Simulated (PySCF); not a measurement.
Record of a relaxation.

Species: C₂H₃BClSe (charge -1).
SMILES with atom numbers: `[Cl:1][BH:2]/[CH:3]=[CH:4]\[Se-:5]` (hydrogens: H6 on B2; H7 on C3; H8 on C4)
Bond orders are those of one Lewis drawing.

Computed by this run: PySCF 2.14.0, PBE0-D3(BJ)/def2-SVP geometry optimisation, gas phase; density fitting, grid level 1; the optimiser is geomeTRIC in internal coordinates, started from a GFN2-xTB structure. The frame can shift and turn from step to step; on so coarse a grid that alone can change the energy by a few meV, and forces under 0.02 eV/Å are noise.

Step 0: E = -80644.2510 eV, largest atomic force 1.520 eV/Å
```
atom  x, y, z in Å  |  force x, y, z in eV/Å
Cl1    -2.072    1.239   -0.040   -0.812   1.249  -0.009
B2     -1.303   -0.306   -0.031    1.355  -0.688   0.020
C3      0.186   -0.532   -0.002   -1.063  -0.659  -0.021
C4      1.236    0.338    0.024    0.515   1.292   0.012
Se5     1.268    2.169    0.036    0.224   0.187   0.007
H6     -2.042   -1.233   -0.051   -0.559  -0.664  -0.014
H7      0.496   -1.579   -0.002    0.012  -0.378  -0.001
H8      2.240   -0.087    0.041    0.328  -0.340   0.006
```

Step 1: E = -80644.3557 eV, largest atomic force 0.591 eV/Å
```
atom  x, y, z in Å  |  force x, y, z in eV/Å
Cl1    -2.835    0.947    0.611    0.256  -0.376   0.002
B2     -1.947   -0.647    0.621   -0.448   0.385  -0.007
C3     -0.474   -0.841    0.651    0.235   0.074   0.005
C4      0.621    0.030    0.677    0.120  -0.201   0.000
Se5     0.797    1.842    0.691   -0.083   0.056  -0.002
H6     -2.713   -1.597    0.600    0.021   0.011   0.001
H7     -0.168   -1.901    0.651   -0.026   0.016   0.000
H8      1.597   -0.493    0.694   -0.075   0.035   0.000
```

Step 2: E = -80644.3403 eV, largest atomic force 0.341 eV/Å
```
atom  x, y, z in Å  |  force x, y, z in eV/Å
Cl1    -2.731    0.984    0.613   -0.031  -0.310  -0.002
B2     -1.935   -0.642    0.621   -0.143   0.309  -0.002
C3     -0.461   -0.870    0.651    0.157  -0.149   0.002
C4      0.627    0.007    0.677   -0.291   0.094  -0.004
Se5     0.658    1.829    0.688    0.318   0.087   0.006
H6     -2.735   -1.563    0.600    0.020  -0.011   0.001
H7     -0.167   -1.932    0.651    0.005  -0.019   0.000
H8      1.622   -0.473    0.695   -0.035  -0.001  -0.001
```

Step 3: E = -80644.3598 eV, largest atomic force 0.416 eV/Å
```
atom  x, y, z in Å  |  force x, y, z in eV/Å
Cl1    -2.786    0.962    0.612    0.118  -0.306   0.000
B2     -1.942   -0.645    0.621   -0.262   0.323  -0.003
C3     -0.468   -0.854    0.651    0.159  -0.034   0.003
C4      0.624    0.019    0.677   -0.068  -0.042  -0.002
Se5     0.733    1.837    0.690    0.084   0.058   0.002
H6     -2.724   -1.581    0.600    0.022  -0.005   0.001
H7     -0.167   -1.915    0.651   -0.010  -0.005   0.000
H8      1.608   -0.483    0.694   -0.043   0.012   0.000
```

Step 4: E = -80644.3646 eV, largest atomic force 0.139 eV/Å
```
atom  x, y, z in Å  |  force x, y, z in eV/Å
Cl1    -2.815    0.938    0.611    0.022   0.012   0.000
B2     -1.953   -0.638    0.621    0.070   0.076   0.002
C3     -0.470   -0.839    0.651   -0.048  -0.056  -0.002
C4      0.630    0.021    0.677   -0.119   0.073  -0.001
Se5     0.774    1.840    0.690    0.015  -0.012   0.000
H6     -2.720   -1.586    0.600    0.022  -0.045   0.001
H7     -0.175   -1.901    0.651   -0.005  -0.031   0.000
H8      1.604   -0.496    0.694    0.042  -0.016   0.001
```

Step 5: E = -80644.3648 eV, largest atomic force 0.112 eV/Å
```
atom  x, y, z in Å  |  force x, y, z in eV/Å
Cl1    -2.793    0.947    0.611   -0.007   0.027  -0.001
B2     -1.949   -0.637    0.621    0.009  -0.032   0.000
C3     -0.469   -0.851    0.651   -0.087   0.070  -0.002
C4      0.618    0.023    0.677    0.064  -0.051   0.001
Se5     0.768    1.842    0.690   -0.029  -0.016  -0.001
H6     -2.720   -1.582    0.600   -0.003  -0.022   0.000
H7     -0.174   -1.914    0.651    0.012   0.027   0.001
H8      1.595   -0.489    0.694    0.041  -0.003   0.001
```

Step 6: E = -80644.3656 eV, largest atomic force 0.027 eV/Å
```
atom  x, y, z in Å  |  force x, y, z in eV/Å
Cl1    -2.800    0.947    0.610    0.005  -0.005  -0.001
B2     -1.950   -0.636    0.621   -0.022   0.016   0.000
C3     -0.472   -0.845    0.651    0.010  -0.009   0.000
C4      0.624    0.020    0.677    0.009  -0.004   0.000
Se5     0.769    1.839    0.690    0.001   0.002   0.000
H6     -2.717   -1.584    0.600    0.002  -0.004   0.000
H7     -0.177   -1.908    0.651    0.001   0.001   0.000
H8      1.601   -0.494    0.694   -0.005   0.002   0.000
```

Step 7: E = -80644.3656 eV, largest atomic force under 0.02 eV/Å
```
atom  x, y, z in Å  |  force x, y, z in eV/Å
Cl1    -2.800    0.949    0.610    0.002   0.002  -0.001
B2     -1.951   -0.634    0.621   -0.001   0.001   0.000
C3     -0.472   -0.845    0.651   -0.001  -0.001   0.000
C4      0.624    0.019    0.677    0.000   0.000   0.000
Se5     0.771    1.838    0.690    0.001   0.000   0.000
H6     -2.718   -1.583    0.600    0.001  -0.001   0.000
H7     -0.178   -1.908    0.652   -0.001   0.000   0.000
H8      1.601   -0.495    0.695    0.000  -0.001   0.000
```

Question: Summarise the path.

Answer: The energy falls by 2.64 kcal/mol from step 0 to step 7; nine tenths of that is first reached at step 1. It rises by more than 0.2 meV at step 2. The largest force goes from 1.520 to under 0.02 eV/Å. Among the bonds Cl1–B2 changes most, from 1.726 to 1.796 Å; the atoms move by 0.062 Å rms after alignment.

Question: Follow the three bonds and two angles with the largest change from start to end.

Answer: 
```csv
step,E above end (kcal/mol),largest force (eV/Å),Cl1–B2 (Å),B2–H6 (Å),C3=C4 (Å),C3–C4–H8 (°),C3–C4–Se5 (°)
0,2.64,1.520,1.726,1.186,1.364,117.4,130.6
1,0.23,0.591,1.825,1.220,1.399,113.3,134.0
2,0.58,0.341,1.810,1.220,1.398,115.4,129.8
3,0.13,0.416,1.815,1.220,1.398,114.3,132.1
4,0.02,0.139,1.797,1.219,1.396,114.0,132.5
5,0.02,0.112,1.795,1.220,1.396,113.6,133.5
6,0.00,0.027,1.797,1.220,1.396,113.9,132.9
7,0.00,under 0.02,1.796,1.220,1.396,114.0,132.9
```

The cost below is that of the whole optimisation. On one thread of an Arm Neoverse N1, no GPU, shared host with 64 logical CPUs at a one-minute load of 59, this took 46 s and 0.52 GiB of memory at its peak.
